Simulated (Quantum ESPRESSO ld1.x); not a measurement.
The run below uses ld1.x (Quantum ESPRESSO 7.5).

```
 &input
    atom='Pd',
    iswitch=1,
    rel=1,
    dft='RXC-VWN',
    config='[Kr] 4d9',
    verbosity='high',
    prefix='ld1',
    max_out_wfc=37,
    file_charge='ld1.rho',
 /
```

Command: `OMP_NUM_THREADS=1 ld1.x < ld1.in > ld1.out`

Standard output:

```
     Program LD1 v.7.5 starts

     --------------------------- All-electron run ----------------------------

     scalar relativistic calculation

     atomic number is 46.00
     dft =RXC-VWN   lsd =0 sic =0 latt =0  beta=0.20 tr2=1.0E-14
     Exchange-correlation= RXC-VWN
                           (   3   2   0   0   0   0   0)
     mesh =2055 r(mesh) =  99.81901 a.u. xmin = -8.00 dx = 0.00800
     1 Ry =  13.60569312 eV, c = 137.03599908

     n l     nl                  e(Ry)          e(Ha)          e(eV)
     1 0     1S 1( 2.00)   -1767.186068130    -883.593034065 -24043.7913342
     2 0     2S 1( 2.00)    -259.073357394    -129.536678697  -3524.8725970
     2 1     2P 1( 6.00)    -232.764198478    -116.382099239  -3166.9182545
     3 0     3S 1( 2.00)     -47.373761199     -23.686880600   -644.5528570
     3 1     3P 1( 6.00)     -38.687008341     -19.343504170   -526.3635633
     4 0     4S 1( 2.00)      -7.091824952      -3.545912476    -96.4891940
     4 1     4P 1( 6.00)      -4.595800982      -2.297900491    -62.5290578
     3 2     3D 1(10.00)     -24.789479390     -12.394739695   -337.2780493
     4 2     4D 1( 9.00)      -1.095021486      -0.547510743    -14.8985263

     final scf error:  4.4E-15 reached in  25 iterations

     Etot =  -10068.834796 Ry,   -5034.417398 Ha, -136993.476335 eV

     Ekin =   10416.604253 Ry,    5208.302127 Ha,  141725.120851 eV
     Encl =  -24293.079634 Ry,  -12146.539817 Ha, -330524.186506 eV
     Eh   =    4072.217232 Ry,    2036.108616 Ha,   55405.337987 eV
     Exc  =    -264.576647 Ry,    -132.288324 Ha,   -3599.748667 eV

     normalization and overlap integrals

     s(1S/1S) =  1.000000  <r> =   0.0320  <r2> =    0.0014  r(max) =   0.0207
     s(1S/2S) = -0.010944
     s(1S/3S) = -0.004506
     s(1S/4S) = -0.001938
     s(2S/2S) =  1.000000  <r> =   0.1388  <r2> =    0.0227  r(max) =   0.1176
     s(2S/3S) = -0.002744
     s(2S/4S) = -0.001140
     s(2P/2P) =  1.000000  <r> =   0.1209  <r2> =    0.0178  r(max) =   0.0932
     s(2P/3P) = -0.002247
     s(2P/4P) = -0.000855
     s(3S/3S) =  1.000000  <r> =   0.3806  <r2> =    0.1658  r(max) =   0.3435
     s(3S/4S) = -0.000747
     s(3P/3P) =  1.000000  <r> =   0.3796  <r2> =    0.1674  r(max) =   0.3353
     s(3P/4P) = -0.000617
     s(4S/4S) =  1.000000  <r> =   0.9458  <r2> =    1.0151  r(max) =   0.8482
     s(4P/4P) =  1.000000  <r> =   1.0404  <r2> =    1.2432  r(max) =   0.9115
     s(3D/3D) =  1.000000  <r> =   0.3581  <r2> =    0.1530  r(max) =   0.2812
     s(3D/4D) = -0.000355
     s(4D/4D) =  1.000000  <r> =   1.4628  <r2> =    2.6215  r(max) =   1.0869

     ------------------------ End of All-electron run ------------------------
```

Run on one thread of a shared host, so times are rough (Intel(R) Xeon(R) Processor @ 2.60GHz): 0.39 s of CPU time, 0.9 s wall, 25 iterations on 2055 mesh points.
